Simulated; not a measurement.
Isoelectronic series with 19 electrons, each ion in its NIST ground configuration. All-electron calculation, scalar-relativistic Kohn-Sham, PBEsol, spin-unpolarised, spherical densities, finite nucleus; Fermi nuclear charge, rms radius of each element as measured or else 0.836 A^(1/3) + 0.57 fm. Program: a radial shooting solver on a logarithmic mesh with Libxc functionals. Total energies (hartree) and orbital eigenvalues (hartree) (* marks an orbital that is empty in some or all of the ions):

ion,configuration,E (hartree),4s*,3p,3s,2p
K,[Ar] 4s1,-601.28378,-0.08457,-0.69078,-1.29604,-10.28621
Cr5+,[Ar] 3d1,-1043.19355,-1.95497,-4.59530,-5.68157,-23.84213
Cu10+,[Ar] 3d1,-1614.97790,-5.62781,-11.63803,-13.27202,-44.11242
Se15+,[Ar] 3d1,-2318.15571,-10.95195,-21.55751,-23.81017,-70.84065
Ru25+,[Ar] 3d1,-4129.44192,-26.57606,-50.03374,-53.87279,-143.8108
In30+,[Ar] 3d1,-5244.53309,-36.93391,-68.64659,-73.54848,-190.2095
Xe35+,[Ar] 3d1,-6505.06789,-49.04627,-90.23094,-96.45947,-243.3562
Pr40+,[Ar] 3d1,-7916.4213,-62.96942,-114.8385,-122.7400,-303.3772
Gd45+,[Ar] 3d1,-9484.8662,-78.77116,-142.5289,-152.5513,-370.4162
Tm50+,[Ar] 3d1,-11217.9342,-96.53351,-173.3696,-186.0894,-444.6336
W55+,[Ar] 3d1,-13124.3439,-116.3539,-207.4368,-223.5875,-526.2083
Au60+,[Ar] 3d1,-15214.6318,-138.3502,-244.8150,-265.3304,-615.3372
Po65+,[Ar] 3d1,-17501.1547,-162.6634,-285.5981,-311.6608,-712.2371
Ac70+,[Ar] 3d1,-19999.0231,-189.4658,-329.8900,-363.0020,-817.1449
Pu75+,[Ar] 3d1,-22725.8646,-218.9631,-377.8054,-419.8639,-930.3201
Es80+,[Ar] 3d1,-25706.2887,-251.4303,-429.4691,-482.9387,-1052.040
Rf85+,[Ar] 3d1,-28966.0522,-287.1757,-485.0206,-553.0092,-1182.613
Mt90+,[Ar] 3d1,-32542.0003,-326.6190,-544.6109,-631.1597,-1322.368

Time and hardware: 18 timed runs behind this took 0.06 to 2.5 s of wall time each (median 0.07 s), on one thread of Arm Neoverse V2. The hosts were shared with other jobs.
